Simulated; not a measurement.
Nudged elastic band run: BClH4OS

Input:

```yaml
crystal:
  periodic: [false, false, false]
  atoms:
    - { symbol: B, position_ang: [0.008659, -0.237181, 0.268277] }
    - { symbol: O, position_ang: [-0.464693, -0.847994, 1.371536] }
    - { symbol: H, position_ang: [-1.430122, -0.710376, 1.450952] }
    - { symbol: Cl, position_ang: [1.740684, -0.429126, -0.055054] }
    - { symbol: H, position_ang: [-0.682404, 0.270468, -0.578484] }
    - { symbol: S, position_ang: [0.320207, 2.429272, 1.426354] }
    - { symbol: H, position_ang: [1.139917, 2.618236, 0.355407] }
    - { symbol: H, position_ang: [1.273253, 1.714503, 2.086911] }
basis:
  gaussian: { orbitals: "6-31G*" }
hamiltonian:
  xc: lda
neb:
  order_check: false
  images: 7
  f_tol: 0.05
  max_iterations: 60
  final_atoms:
    - { symbol: B, position_ang: [0.17618567, 0.4507679, 0.19244099] }
    - { symbol: O, position_ang: [-0.01240475, -0.16369112, 1.7162456] }
    - { symbol: H, position_ang: [-0.87737623, -0.63562166, 1.75368231] }
    - { symbol: Cl, position_ang: [1.63803631, -0.35331172, -0.48066086] }
    - { symbol: H, position_ang: [-0.86309142, 0.18650858, -0.36890604] }
    - { symbol: S, position_ang: [0.30319418, 2.29496741, 0.55734257] }
    - { symbol: H, position_ang: [1.65315387, 2.31784688, 0.75692388] }
    - { symbol: H, position_ang: [-0.11219663, 0.71033572, 2.19883054] }
  initial_path:
    images:
      - { positions_ang: [[0.008659, -0.237181, 0.268277], [-0.464693, -0.847994, 1.371536], [-1.430122, -0.710376, 1.450952], [1.740684, -0.429126, -0.055054], [-0.682404, 0.270468, -0.578484], [0.320207, 2.429272, 1.426354], [1.139917, 2.618236, 0.355407], [1.273253, 1.714503, 2.086911]] }
      - { positions_ang: [[0.04080718, -0.19450661, 0.20727384], [-0.38417739, -0.61802582, 1.46773958], [-1.3451205, -0.58440089, 1.58021831], [1.77433422, -0.34592727, -0.20066445], [-0.70815609, 0.16761668, -0.61472986], [0.35517111, 2.32656733, 1.2226674], [1.1921642, 2.4805252, 0.68959153], [0.98047826, 1.57595338, 1.97380265]] }
      - { positions_ang: [[0.07295537, -0.15183222, 0.14627068], [-0.30366178, -0.38805765, 1.56394317], [-1.26011899, -0.45842579, 1.70948463], [1.80798444, -0.26272853, -0.34627491], [-0.73390818, 0.06476536, -0.65097572], [0.39013522, 2.22386267, 1.0189808], [1.2444114, 2.3428144, 1.02377605], [0.68770353, 1.43740376, 1.8606943]] }
      - { positions_ang: [[0.10510355, -0.10915782, 0.08526752], [-0.22314617, -0.15808947, 1.66014675], [-1.17511749, -0.33245068, 1.83875094], [1.84163466, -0.1795298, -0.49188536], [-0.75966028, -0.03808596, -0.68722157], [0.42509934, 2.121158, 0.81529419], [1.29665859, 2.2051036, 1.35796058], [0.39492879, 1.29885414, 1.74758595]] }
      - { positions_ang: [[0.13725173, -0.06648343, 0.02426436], [-0.14263056, 0.07187871, 1.75635033], [-1.09011598, -0.20647557, 1.96801725], [1.87528488, -0.09633106, -0.63749581], [-0.78541237, -0.14093728, -0.72346743], [0.46006345, 2.01845333, 0.61160759], [1.34890579, 2.06739279, 1.6921451], [0.10215405, 1.16030452, 1.63447761]] }
      - { positions_ang: [[0.14698522, 0.0628294, 0.06630852], [-0.11007411, 0.01298625, 1.74632415], [-1.03693105, -0.31376209, 1.91443352], [1.81597274, -0.16057623, -0.59828708], [-0.80483213, -0.05907582, -0.63482708], [0.42084613, 2.08758185, 0.59804134], [1.42496781, 2.13000632, 1.45833979], [0.04856638, 1.04781232, 1.77556584]] }
      - { positions_ang: [[0.1567187, 0.19214224, 0.10835268], [-0.07751765, -0.04590621, 1.73629797], [-0.98374611, -0.42104862, 1.86084978], [1.75666059, -0.22482139, -0.55907834], [-0.82425189, 0.02278565, -0.54618674], [0.38162882, 2.15671037, 0.58447508], [1.50102983, 2.19261984, 1.22453449], [-0.00502129, 0.93532012, 1.91665407]] }
      - { positions_ang: [[0.16645219, 0.32145507, 0.15039684], [-0.0449612, -0.10479867, 1.72627179], [-0.93056117, -0.52833514, 1.80726605], [1.69734845, -0.28906655, -0.5198696], [-0.84367165, 0.10464711, -0.45754639], [0.3424115, 2.22583889, 0.57090883], [1.57709185, 2.25523336, 0.99072918], [-0.05860896, 0.82282792, 2.05774231]] }
      - { positions_ang: [[0.17618567, 0.4507679, 0.19244099], [-0.01240475, -0.16369112, 1.7162456], [-0.87737623, -0.63562166, 1.75368231], [1.63803631, -0.35331172, -0.48066086], [-0.86309142, 0.18650858, -0.36890604], [0.30319418, 2.29496741, 0.55734257], [1.65315387, 2.31784688, 0.75692388], [-0.11219663, 0.71033572, 2.19883054]] }
```

Command:

```bash
$ dft run input.yaml --threads 1 --pin off --max-ram 2048MiB --backend cpu --events-out ev --progress --plain --runs-dir out
```

Output, in part (warnings, iteration lines, the closing report on the highest movable image, with atoms numbered from 0):

```
NEB end point (image 0): max|allowed force component| = 1.309e-2 eV/Å (the criterion of neb.relax_end_points is 1.000e-2)
NEB end point (image 8): max|allowed force component| = 2.140e-2 eV/Å (the criterion of neb.relax_end_points is 1.000e-2)
NEB iter   1: max|band force component| = 5.420e1 eV/Å  barrier→ = 9.8751 eV  barrier← = 9.7406 eV  Δτ_max = 0.2000 Å  (229 SCF iters)
NEB iter   2: max|band force component| = 1.064e1 eV/Å  barrier→ = 1.5666 eV  barrier← = 1.4320 eV  Δτ_max = 0.1999 Å  (222 SCF iters)
NEB iter   3: max|band force component| = 5.879e0 eV/Å  barrier→ = 0.9292 eV  barrier← = 0.7947 eV  Δτ_max = 0.1987 Å  (216 SCF iters)
NEB iter   4: max|band force component| = 2.886e0 eV/Å  barrier→ = 0.7806 eV  barrier← = 0.6460 eV  Δτ_max = 0.2000 Å  (215 SCF iters)
NEB iter   5: max|band force component| = 3.403e0 eV/Å  barrier→ = 0.7506 eV  barrier← = 0.6160 eV  Δτ_max = 0.1024 Å  (220 SCF iters)
NEB iter   6: max|band force component| = 2.103e0 eV/Å  barrier→ = 0.6732 eV  barrier← = 0.5387 eV  Δτ_max = 0.0989 Å  (198 SCF iters)
NEB iter   7: max|band force component| = 1.721e0 eV/Å  barrier→ = 0.6598 eV  barrier← = 0.5253 eV  Δτ_max = 0.1000 Å  (191 SCF iters)
NEB iter   8: max|band force component| = 1.272e0 eV/Å  barrier→ = 0.5965 eV  barrier← = 0.4620 eV  Δτ_max = 0.0703 Å  (193 SCF iters)
NEB iter   9: max|band force component| = 4.882e-1 eV/Å  barrier→ = 0.5181 eV  barrier← = 0.3836 eV  CI = image 6  Δτ_max = 0.0988 Å  (191 SCF iters)
NEB iter  10: max|band force component| = 8.819e-1 eV/Å  barrier→ = 0.5230 eV  barrier← = 0.3885 eV  CI = image 6  Δτ_max = 0.0504 Å  (194 SCF iters)
NEB iter  11: max|band force component| = 5.520e-1 eV/Å  barrier→ = 0.5039 eV  barrier← = 0.3693 eV  CI = image 6  Δτ_max = 0.0501 Å  (191 SCF iters)
NEB iter  12: max|band force component| = 1.883e-1 eV/Å  barrier→ = 0.4932 eV  barrier← = 0.3587 eV  CI = image 6  Δτ_max = 0.0999 Å  (193 SCF iters)
NEB iter  13: max|band force component| = 1.293e-1 eV/Å  barrier→ = 0.4905 eV  barrier← = 0.3560 eV  CI = image 6  Δτ_max = 0.0541 Å  (194 SCF iters)
NEB iter  14: max|band force component| = 9.815e-2 eV/Å  barrier→ = 0.4877 eV  barrier← = 0.3532 eV  CI = image 6  Δτ_max = 0.0439 Å  (195 SCF iters)
NEB iter  15: max|band force component| = 6.374e-2 eV/Å  barrier→ = 0.4857 eV  barrier← = 0.3511 eV  CI = image 6  Δτ_max = 0.1015 Å  (195 SCF iters)
NEB iter  16: max|band force component| = 3.572e-1 eV/Å  barrier→ = 0.4846 eV  barrier← = 0.3501 eV  CI = image 6  Δτ_max = 0.0493 Å  (194 SCF iters)
NEB iter  17: max|band force component| = 2.630e-1 eV/Å  barrier→ = 0.4842 eV  barrier← = 0.3497 eV  CI = image 6  Δτ_max = 0.0498 Å  (190 SCF iters)
NEB iter  18: max|band force component| = 3.187e-1 eV/Å  barrier→ = 0.4841 eV  barrier← = 0.3496 eV  CI = image 6  Δτ_max = 0.0251 Å  (191 SCF iters)
NEB iter  19: max|band force component| = 2.073e-1 eV/Å  barrier→ = 0.4841 eV  barrier← = 0.3495 eV  CI = image 6  Δτ_max = 0.0252 Å  (164 SCF iters)
NEB iter  20: max|band force component| = 5.542e-2 eV/Å  barrier→ = 0.4841 eV  barrier← = 0.3495 eV  CI = image 6  Δτ_max = 0.0175 Å  (169 SCF iters)
NEB iter  21: max|band force component| = 1.240e-2 eV/Å  barrier→ = 0.4841 eV  barrier← = 0.3495 eV  CI = image 6  Δτ_max = 0.0000 Å  (339 SCF iters)
Total energy: -26045.94389278 eV, -957.1707834848 hartree
Atom 0 at     0.165270     0.242966     0.233132 Å, force    -0.003147    -0.000292     0.004237 eV/Å
Atom 1 at    -0.054346    -0.178684     1.656650 Å, force    -0.000140    -0.000389    -0.003739 eV/Å
Atom 2 at    -0.924497    -0.623489     1.744656 Å, force     0.000214     0.000059     0.000482 eV/Å
Atom 3 at     1.709087    -0.383274    -0.439541 Å, force     0.002215    -0.000929    -0.000926 eV/Å
Atom 4 at    -0.805210     0.137564    -0.480496 Å, force     0.000695    -0.000169    -0.000497 eV/Å
Atom 5 at     0.287278     2.231439     0.730788 Å, force    -0.000125     0.000275     0.001104 eV/Å
Atom 6 at     1.611390     2.194056     1.062151 Å, force    -0.000147    -0.000079    -0.000591 eV/Å
Atom 7 at    -0.083470     1.187224     1.818558 Å, force     0.000435     0.001524    -0.000071 eV/Å
Dipole moment:    -0.383996     0.168677     0.484260 e Å
```

The forces met the threshold. A vibrational analysis at the climbing image gives one clearly imaginary mode, 835i cm⁻¹: a first-order saddle point. The orbitals stay closed-shell, which can raise the energy where a bond breaks towards radicals; this wasn't checked here.

Final band (atoms are numbered from 1 in the order of the input):

```
image  path coordinate (Å)  energy (kcal/mol)  S6–H8 (Å)  B1–S6 (Å)  O2–H8 (Å)
    0                 0.00                0.0       1.36       2.92       3.18
    1                 0.49                0.0       1.36       3.00       3.06
    2                 0.97                0.1       1.36       3.08       2.84
    3                 1.46                0.4       1.36       3.07       2.55
    4                 1.95                1.1       1.36       2.87       2.32
    5                 2.44                5.1       1.38       2.41       1.91
    6                 2.93               11.2       1.55       2.05       1.38
    7                 3.32                4.9       1.97       1.93       1.05
    8                 3.71                3.1       2.32       1.88       1.00
```

Run time: 3.6 min on 1 thread of Arm Neoverse V1 (shared host), peak memory 0.11 GiB.
